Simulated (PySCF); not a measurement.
Job file and geometry (Å, from GFN2-xTB) of an NMR shielding run on SMILES C=CCO[C@@H]1C[SiH2]1, C5H10OSi, GIAO PBE0/pcSseg-1 NMR shielding, non-relativistic, gas phase (PySCF); density fitting, a coarse starting grid and PySCF grid level 2 are the driver's defaults:

```
$ OMP_NUM_THREADS=1 python probes_run.py task.json out

{"job": {"kind": "nmr", "xc": "PBE0", "basis": "pcSseg-1"}, "charge": 0, "multiplicity": 1}
C     -2.673831    -0.878050    -0.308285
C     -2.046133     0.166443     0.196392
C     -0.977983     0.941570    -0.519083
O      0.152443     1.197676     0.283168
C      0.882523     0.043533     0.594714
C      2.335626     0.308798     0.972102
Si     2.148169    -0.617197    -0.657172
H     -2.449333    -1.250312    -1.294776
H     -3.447377    -1.395380     0.233109
H     -2.273372     0.530379     1.189588
H     -1.365201     1.931022    -0.788489
H     -0.674188     0.409273    -1.435720
H      0.330834    -0.642871     1.238460
H      2.606236     1.354831     0.956890
H      2.689719    -0.186543     1.865009
H      2.412466    -2.043366    -0.659927
H      2.342403     0.142225    -1.875889
```

Q: Write the output of this run.

A: 
```
coarse grid: 14344 points
cycle   1  E = -560.5558223015  dE =  8.406e-01  |g| = 5.926e-01  |ddm| = 3.663e+00
cycle   2  E = -560.4660510401  dE =  8.977e-02  |g| = 8.801e-01  |ddm| = 1.502e+00
cycle   3  E = -560.6316967738  dE = -1.656e-01  |g| = 1.105e-01  |ddm| = 1.067e+00
cycle   4  E = -560.6340866784  dE = -2.390e-03  |g| = 3.862e-02  |ddm| = 1.288e-01
cycle   5  E = -560.6344198125  dE = -3.331e-04  |g| = 1.235e-02  |ddm| = 3.976e-02
cycle   6  E = -560.6344552230  dE = -3.541e-05  |g| = 4.102e-03  |ddm| = 1.253e-02
cycle   7  E = -560.6344592061  dE = -3.983e-06  |g| = 8.770e-04  |ddm| = 3.688e-03
final grid: 132896 points
cycle   8  E = -560.6876208047  dE = -2.734e-05  |g| = 1.185e-02  |ddm| = 2.752e-02
cycle   9  E = -560.6875891720  dE =  3.163e-05  |g| = 1.752e-02  |ddm| = 2.032e-02
cycle  10  E = -560.6876490864  dE = -5.991e-05  |g| = 1.309e-03  |ddm| = 1.260e-02
cycle  11  E = -560.6876494641  dE = -3.777e-07  |g| = 1.931e-04  |ddm| = 1.274e-03
cycle  12  E = -560.6876494717  dE = -7.597e-09  |g| = 9.341e-05  |ddm| = 3.184e-04
cycle  13  E = -560.6876494738  dE = -2.181e-09  |g| = 2.733e-05  |ddm| = 1.200e-04
cycle  14  E = -560.6876494740  dE = -1.785e-10  |g| = 4.528e-06  |ddm| = 3.098e-05
converged SCF energy = -560.6876494740

GIAO shielding tensors (ppm)
atom      isotropic    diamagn.    paramagn.     s11        s22        s33       span
  0 C       63.018     254.462    -191.443    -53.136     77.978    164.213    217.349
  1 C       38.948     258.629    -219.680    -78.855     45.757    149.943    228.798
  2 C      105.658     246.014    -140.356     76.303     94.099    146.572     70.269
  3 O      277.783     397.943    -120.161    249.664    267.006    316.678     67.014
  4 C      125.100     249.390    -124.290     66.643    110.793    197.864    131.222
  5 C      182.916     256.341     -73.425    154.114    187.278    207.356     53.242
  6 Si     504.957     882.316    -377.360    402.994    414.144    697.732    294.739
  7 H       26.065      31.983      -5.918     22.657     25.736     29.802      7.145
  8 H       26.229      28.823      -2.594     23.079     25.473     30.133      7.054
  9 H       25.342      31.993      -6.651     22.447     25.436     28.143      5.696
 10 H       26.995      29.850      -2.855     22.869     25.937     32.180      9.311
 11 H       28.050      33.018      -4.968     24.291     28.629     31.231      6.941
 12 H       27.627      33.141      -5.514     21.878     28.433     32.571     10.693
 13 H       30.645      30.993      -0.348     25.948     27.354     38.633     12.686
 14 H       30.670      30.478       0.192     25.267     26.166     40.579     15.312
 15 H       29.302      30.685      -1.383     24.303     25.998     37.605     13.302
 16 H       29.187      30.999      -1.812     24.523     27.051     35.987     11.464
```

Q: Turn these shieldings into chemical shifts. References, each an isolated molecule treated in the same way: 13C (186.93 ppm) and 29Si (349.16 ppm) and 1H (31.72 ppm) against TMS; 17O (336.08 ppm) against H2O.

A: Averaging equivalent atoms: C 1: 148.0; C 0: 123.9; C 2: 81.3; C 4: 61.8; C 5: 4.0; O 3: 58.3; Si 6: -155.8; H 9: 6.38; H 7: 5.65; H 8: 5.49; H 10: 4.72; H 12: 4.09; H 11: 3.67; H 16: 2.53; H 15: 2.42; H 13: 1.07; H 14: 1.05 ppm. Experimental scales use liquid or dissolved standards, which lie at an offset from isolated H2O (liquid H2O: subtract about 36 ppm).

Size and cost of the density-fitted run: 176 basis functions, 54 s wall time on 1 thread of an Arm Neoverse N1, shared host; peak memory 0.87 GiB.
